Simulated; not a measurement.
# Molecular dynamics of Ge₂H₆

Input:

```yaml
crystal:
  periodic: [false, false, false]
  atoms:
    - { symbol: Ge, position_ang: [-0.000276, -0.000182, -0.018217] }
    - { symbol: Ge, position_ang: [0.000732, 0.000197, 2.419424] }
    - { symbol: H, position_ang: [-1.434774, -0.236497, 2.960937] }
    - { symbol: H, position_ang: [0.922789, -1.124311, 2.962783] }
    - { symbol: H, position_ang: [0.513075, 1.361088, 2.962999] }
    - { symbol: H, position_ang: [1.440903, 0.197976, -0.560107] }
    - { symbol: H, position_ang: [-0.891916, 1.148418, -0.561968] }
    - { symbol: H, position_ang: [-0.548833, -1.346689, -0.562249] }
basis:
  gaussian: { orbitals: def2-SVP }
hamiltonian:
  xc: pbe
md:
  timestep: 1.0
  n_steps: 166
  ensemble: nvt_nose_hoover
  temperature: 500.0
  initial_velocities: maxwell_boltzmann
  seed: 985184
  masses: [{ species: H, mass: 2.014 }]
```

Run as:

```bash
$ dft run input.yaml --threads 2 --pin off --max-ram 3072MiB --backend cpu --events-out ev --progress --plain --runs-dir out
```

It starts from a relaxed structure.

Output, in part (one step line in 3, the closing report, with atoms numbered from 0):

```
md step     0: t =     0.00 fs  T =   500.0 K  F+E_penalty+E_count = -113102.13623775 eV  E_kin = 0.387780 eV  conserved = -113101.74845776 eV  (22 SCF iters)
md step     3: t =     3.00 fs  T =   397.0 K  F+E_penalty+E_count = -113102.05514978 eV  E_kin = 0.307885 eV  conserved = -113101.74727651 eV  (23 SCF iters)
md step     6: t =     6.00 fs  T =   258.9 K  F+E_penalty+E_count = -113101.94697338 eV  E_kin = 0.200767 eV  conserved = -113101.74631572 eV  (23 SCF iters)
md step     9: t =     9.00 fs  T =   233.1 K  F+E_penalty+E_count = -113101.92762990 eV  E_kin = 0.180779 eV  conserved = -113101.74719158 eV  (23 SCF iters)
md step    12: t =    12.00 fs  T =   201.3 K  F+E_penalty+E_count = -113101.90299287 eV  E_kin = 0.156150 eV  conserved = -113101.74756351 eV  (23 SCF iters)
md step    15: t =    15.00 fs  T =   105.5 K  F+E_penalty+E_count = -113101.82729046 eV  E_kin = 0.081792 eV  conserved = -113101.74661006 eV  (23 SCF iters)
md step    18: t =    18.00 fs  T =   100.5 K  F+E_penalty+E_count = -113101.82251830 eV  E_kin = 0.077956 eV  conserved = -113101.74599885 eV  (23 SCF iters)
md step    21: t =    21.00 fs  T =   260.7 K  F+E_penalty+E_count = -113101.94757212 eV  E_kin = 0.202202 eV  conserved = -113101.74765470 eV  (23 SCF iters)
md step    24: t =    24.00 fs  T =   348.0 K  F+E_penalty+E_count = -113102.01389685 eV  E_kin = 0.269869 eV  conserved = -113101.74806024 eV  (23 SCF iters)
md step    27: t =    27.00 fs  T =   291.4 K  F+E_penalty+E_count = -113101.96672172 eV  E_kin = 0.226005 eV  conserved = -113101.74668464 eV  (23 SCF iters)
md step    30: t =    30.00 fs  T =   280.5 K  F+E_penalty+E_count = -113101.95655061 eV  E_kin = 0.217537 eV  conserved = -113101.74681709 eV  (23 SCF iters)
md step    33: t =    33.00 fs  T =   307.5 K  F+E_penalty+E_count = -113101.97628833 eV  E_kin = 0.238498 eV  conserved = -113101.74775492 eV  (23 SCF iters)
md step    36: t =    36.00 fs  T =   227.8 K  F+E_penalty+E_count = -113101.91203506 eV  E_kin = 0.176668 eV  conserved = -113101.74751775 eV  (23 SCF iters)
md step    39: t =    39.00 fs  T =    88.1 K  F+E_penalty+E_count = -113101.80094955 eV  E_kin = 0.068365 eV  conserved = -113101.74607220 eV  (23 SCF iters)
md step    42: t =    42.00 fs  T =   102.6 K  F+E_penalty+E_count = -113101.81169847 eV  E_kin = 0.079571 eV  conserved = -113101.74640831 eV  (23 SCF iters)
md step    45: t =    45.00 fs  T =   225.6 K  F+E_penalty+E_count = -113101.90665055 eV  E_kin = 0.174992 eV  conserved = -113101.74779625 eV  (23 SCF iters)
md step    48: t =    48.00 fs  T =   254.6 K  F+E_penalty+E_count = -113101.92542772 eV  E_kin = 0.197431 eV  conserved = -113101.74712369 eV  (23 SCF iters)
md step    51: t =    51.00 fs  T =   273.5 K  F+E_penalty+E_count = -113101.93603170 eV  E_kin = 0.212126 eV  conserved = -113101.74633672 eV  (23 SCF iters)
md step    54: t =    54.00 fs  T =   389.2 K  F+E_penalty+E_count = -113102.02239367 eV  E_kin = 0.301858 eV  conserved = -113101.74742422 eV  (23 SCF iters)
md step    57: t =    57.00 fs  T =   446.2 K  F+E_penalty+E_count = -113102.06110328 eV  E_kin = 0.346037 eV  conserved = -113101.74797531 eV  (23 SCF iters)
md step    60: t =    60.00 fs  T =   344.1 K  F+E_penalty+E_count = -113101.97525080 eV  E_kin = 0.266845 eV  conserved = -113101.74712374 eV  (23 SCF iters)
md step    63: t =    63.00 fs  T =   220.6 K  F+E_penalty+E_count = -113101.87427438 eV  E_kin = 0.171052 eV  conserved = -113101.74603485 eV  (23 SCF iters)
md step    66: t =    66.00 fs  T =   229.4 K  F+E_penalty+E_count = -113101.87871312 eV  E_kin = 0.177902 eV  conserved = -113101.74704739 eV  (23 SCF iters)
md step    69: t =    69.00 fs  T =   237.5 K  F+E_penalty+E_count = -113101.88138500 eV  E_kin = 0.184178 eV  conserved = -113101.74744736 eV  (23 SCF iters)
md step    72: t =    72.00 fs  T =   187.0 K  F+E_penalty+E_count = -113101.83719053 eV  E_kin = 0.145025 eV  conserved = -113101.74608479 eV  (23 SCF iters)
md step    75: t =    75.00 fs  T =   262.1 K  F+E_penalty+E_count = -113101.89184952 eV  E_kin = 0.203301 eV  conserved = -113101.74636193 eV  (23 SCF iters)
md step    78: t =    78.00 fs  T =   430.8 K  F+E_penalty+E_count = -113102.01724622 eV  E_kin = 0.334127 eV  conserved = -113101.74759382 eV  (23 SCF iters)
md step    81: t =    81.00 fs  T =   492.1 K  F+E_penalty+E_count = -113102.05571636 eV  E_kin = 0.381669 eV  conserved = -113101.74769973 eV  (23 SCF iters)
md step    84: t =    84.00 fs  T =   415.5 K  F+E_penalty+E_count = -113101.98632542 eV  E_kin = 0.322275 eV  conserved = -113101.74662983 eV  (22 SCF iters)
md step    87: t =    87.00 fs  T =   358.0 K  F+E_penalty+E_count = -113101.93409703 eV  E_kin = 0.277678 eV  conserved = -113101.74643830 eV  (23 SCF iters)
md step    90: t =    90.00 fs  T =   338.3 K  F+E_penalty+E_count = -113101.91301973 eV  E_kin = 0.262362 eV  conserved = -113101.74769323 eV  (23 SCF iters)
md step    93: t =    93.00 fs  T =   191.2 K  F+E_penalty+E_count = -113101.79241739 eV  E_kin = 0.148294 eV  conserved = -113101.74671362 eV  (23 SCF iters)
md step    96: t =    96.00 fs  T =    56.4 K  F+E_penalty+E_count = -113101.68423190 eV  E_kin = 0.043778 eV  conserved = -113101.74535864 eV  (23 SCF iters)
md step    99: t =    99.00 fs  T =   129.7 K  F+E_penalty+E_count = -113101.74042910 eV  E_kin = 0.100579 eV  conserved = -113101.74650894 eV  (23 SCF iters)
md step   102: t =   102.00 fs  T =   260.6 K  F+E_penalty+E_count = -113101.83814475 eV  E_kin = 0.202101 eV  conserved = -113101.74718070 eV  (23 SCF iters)
md step   105: t =   105.00 fs  T =   318.0 K  F+E_penalty+E_count = -113101.87551503 eV  E_kin = 0.246646 eV  conserved = -113101.74672609 eV  (23 SCF iters)
md step   108: t =   108.00 fs  T =   369.2 K  F+E_penalty+E_count = -113101.90678539 eV  E_kin = 0.286325 eV  conserved = -113101.74604133 eV  (23 SCF iters)
md step   111: t =   111.00 fs  T =   493.9 K  F+E_penalty+E_count = -113101.99507724 eV  E_kin = 0.383046 eV  conserved = -113101.74731092 eV  (22 SCF iters)
md step   114: t =   114.00 fs  T =   505.8 K  F+E_penalty+E_count = -113101.99349966 eV  E_kin = 0.392282 eV  conserved = -113101.74786187 eV  (23 SCF iters)
md step   117: t =   117.00 fs  T =   326.0 K  F+E_penalty+E_count = -113101.84306899 eV  E_kin = 0.252804 eV  conserved = -113101.74590868 eV  (22 SCF iters)
md step   120: t =   120.00 fs  T =   227.1 K  F+E_penalty+E_count = -113101.76060251 eV  E_kin = 0.176098 eV  conserved = -113101.74564830 eV  (23 SCF iters)
md step   123: t =   123.00 fs  T =   274.6 K  F+E_penalty+E_count = -113101.79326452 eV  E_kin = 0.212954 eV  conserved = -113101.74659599 eV  (23 SCF iters)
md step   126: t =   126.00 fs  T =   321.4 K  F+E_penalty+E_count = -113101.82344156 eV  E_kin = 0.249241 eV  conserved = -113101.74669128 eV  (23 SCF iters)
md step   129: t =   129.00 fs  T =   341.3 K  F+E_penalty+E_count = -113101.83149174 eV  E_kin = 0.264678 eV  conserved = -113101.74597266 eV  (22 SCF iters)
md step   132: t =   132.00 fs  T =   453.4 K  F+E_penalty+E_count = -113101.91072584 eV  E_kin = 0.351628 eV  conserved = -113101.74579295 eV  (23 SCF iters)
md step   135: t =   135.00 fs  T =   652.2 K  F+E_penalty+E_count = -113102.05659994 eV  E_kin = 0.505822 eV  conserved = -113101.74784770 eV  (23 SCF iters)
md step   138: t =   138.00 fs  T =   641.6 K  F+E_penalty+E_count = -113102.03644687 eV  E_kin = 0.497621 eV  conserved = -113101.74746133 eV  (23 SCF iters)
md step   141: t =   141.00 fs  T =   456.9 K  F+E_penalty+E_count = -113101.88249398 eV  E_kin = 0.354316 eV  conserved = -113101.74560662 eV  (23 SCF iters)
md step   144: t =   144.00 fs  T =   358.1 K  F+E_penalty+E_count = -113101.80037567 eV  E_kin = 0.277710 eV  conserved = -113101.74612705 eV  (23 SCF iters)
md step   147: t =   147.00 fs  T =   301.3 K  F+E_penalty+E_count = -113101.75196195 eV  E_kin = 0.233686 eV  conserved = -113101.74656929 eV  (23 SCF iters)
md step   150: t =   150.00 fs  T =   199.4 K  F+E_penalty+E_count = -113101.66895071 eV  E_kin = 0.154615 eV  conserved = -113101.74623568 eV  (23 SCF iters)
md step   153: t =   153.00 fs  T =   127.7 K  F+E_penalty+E_count = -113101.60984167 eV  E_kin = 0.099006 eV  conserved = -113101.74490208 eV  (23 SCF iters)
md step   156: t =   156.00 fs  T =   273.8 K  F+E_penalty+E_count = -113101.72162206 eV  E_kin = 0.212380 eV  conserved = -113101.74590237 eV  (23 SCF iters)
md step   159: t =   159.00 fs  T =   490.9 K  F+E_penalty+E_count = -113101.88616812 eV  E_kin = 0.380703 eV  conserved = -113101.74751811 eV  (23 SCF iters)
md step   162: t =   162.00 fs  T =   532.2 K  F+E_penalty+E_count = -113101.91032822 eV  E_kin = 0.412748 eV  conserved = -113101.74644281 eV  (23 SCF iters)
md step   165: t =   165.00 fs  T =   521.0 K  F+E_penalty+E_count = -113101.89487153 eV  E_kin = 0.404066 eV  conserved = -113101.74599044 eV  (23 SCF iters)
md step   166: t =   166.00 fs  T =   527.2 K  F+E_penalty+E_count = -113101.89799116 eV  E_kin = 0.408906 eV  conserved = -113101.74628217 eV  (24 SCF iters)
Total energy: -113101.89802907 eV, -4156.4180893485 hartree
Atom 0 at     0.003565     0.001268    -0.070309 Å, force    -0.303329     0.666928    -0.351387 eV/Å
Atom 1 at    -0.004282     0.008163     2.475719 Å, force    -0.566182     0.387111    -0.922030 eV/Å
Atom 2 at    -1.381983    -0.212353     3.147042 Å, force    -0.187756     0.115449    -0.175143 eV/Å
Atom 3 at     0.753731    -1.243568     2.802338 Å, force     0.669858    -0.725105     0.258650 eV/Å
Atom 4 at     0.641721     1.236619     3.136044 Å, force     0.155462     0.175991    -0.028475 eV/Å
Atom 5 at     1.489350     0.272889    -0.624465 Å, force    -0.703204    -0.125256     0.322583 eV/Å
Atom 6 at    -1.014977     1.034631    -0.863985 Å, force     0.796348    -0.678038     0.762458 eV/Å
Atom 7 at    -0.444309    -1.427819    -0.546164 Å, force     0.138802     0.182921     0.133343 eV/Å
Dipole moment:     0.017950     0.013644     0.061470 e Å
```

The run went to its last step. The conserved energy stayed within 0.46 meV per atom of its start (net change 0.27 meV per atom), so the integration is sound. The mean temperature of the second half is 29 % below the set value. A run of 0.17 ps of so small a system gives no equilibrium averages.

The same pairs are bonded in the first frame and the last. Pairs count as bonded within 1.25 times the sum of covalent radii (0.12 Å more for H–H).

Last frame:

```xyz
8
Properties=species:S:1:pos:R:3
Ge 0.004 0.001 -0.070
Ge -0.004 0.008 2.476
H -1.382 -0.212 3.147
H 0.754 -1.244 2.802
H 0.642 1.237 3.136
H 1.489 0.273 -0.625
H -1.015 1.035 -0.864
H -0.444 -1.428 -0.546
```

The run took 3.5 min on 2 threads of Arm Neoverse V1, with other jobs on the host, peak memory 0.13 GiB.
